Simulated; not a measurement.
Reactions of C2H6GeO2 (`CC(=O)[O][GeH3]`).

Computed with an electronic-structure code on PBE0-D4/def2-TZVP structures; ΔE is electronic, products minus reactants. CCSD(T)/CBS adds triple-zeta CCSD(T) − MP2 to the extrapolated MP2 energy (def2 sets, frozen cores). This one scheme is used for every species. Double bonds are as drawn, so ΔE can hold a change between cis and trans. Functionals use def2-TZVPP. For Ge outer-core shells are correlated without core-valence functions, which leaves a few kJ/mol of doubt a bond. Scalar relativity is left out up to krypton. One conformer a species, not always the lowest.

| reaction | PBE0-D4 (eV) | r2SCAN-D4 (eV) | B2PLYP (eV) | CCSD(T)/CBS(def2) (eV) |
| --- | --- | --- | --- | --- |
| `CC(=O)[O][GeH3]` + `[SiH3]SCS` → `SC[S][GeH3]` + `CC(=O)O[SiH3]` | -0.29 | -0.29 | -0.33 | -0.35 |
| `CC(=O)[O][GeH3]` + `[SiH3]CC[SiH2]Cl` → `[SiH3]C[CH2][GeH3]` + `CC(=O)O[SiH2]Cl` | -0.37 | -0.39 | -0.42 | -0.45 |
| `CC(=O)[O][GeH3]` + `CC#CO` → `CC#C[O][GeH3]` + `CC(=O)O` | -0.05 | -0.06 | -0.07 | -0.03 |
| `CC(=O)[O][GeH3]` + `N=CCCl` → `C/N=C\CCl` + `O=C[O][GeH3]` | 0.65 | 0.67 | 0.62 | 0.67 |
| `CC(=O)[O][GeH3]` + `CNC` → `C[N](C)[GeH3]` + `CC(=O)O` | 0.34 | 0.38 | 0.40 | 0.34 |
| `CC(=O)[O][GeH3]` + `[CH3][AlH][CH2][SiH2]F` → `[CH3][AlH][CH2][GeH3]` + `CC(=O)O[SiH2]F` | -0.35 | -0.36 | -0.37 | -0.43 |
| `CC(=O)[O][GeH3]` + `N[Si]O` → `CO[Si]N` + `O=C[O][GeH3]` | 0.81 | 0.81 | 0.77 | 0.82 |
| `CC(=O)[O][GeH3]` + `CC(O)=S` → `CC(=S)[O][GeH3]` + `CC(=O)O` | 0.38 | 0.40 | 0.39 | 0.37 |
| `CC(=O)[O][GeH3]` + `C#CN` → `C#CNC(C)=O` + `[OH][GeH3]` | 0.26 | 0.27 | 0.25 | 0.25 |
| `CC(=O)[O][GeH3]` + `CC=N` → `C/C=[N]\[GeH3]` + `CC(=O)O` | 0.39 | 0.42 | 0.44 | 0.43 |

Largest T1 diagnostic: 0.017, for `CC(O)=S`.

Wall-clock times of runs on species here (6 to 14 atoms): PBE0-D4/def2-TZVPP single point (27 runs), 0.4 to 17 s each on 2 to 4 threads, plus one NVIDIA H100 GPU for 2 of the runs; CCSD(T)/def2-TZVPP single point (27 runs), 2.5 s to 7.9 min each on 2 to 4 threads, plus one NVIDIA H100 GPU for 2 of the runs. They ran on various AMD EPYC, Arm Neoverse and Intel Xeon processors (where recorded). Some hosts and some GPUs were shared with other jobs. The program was a development build.
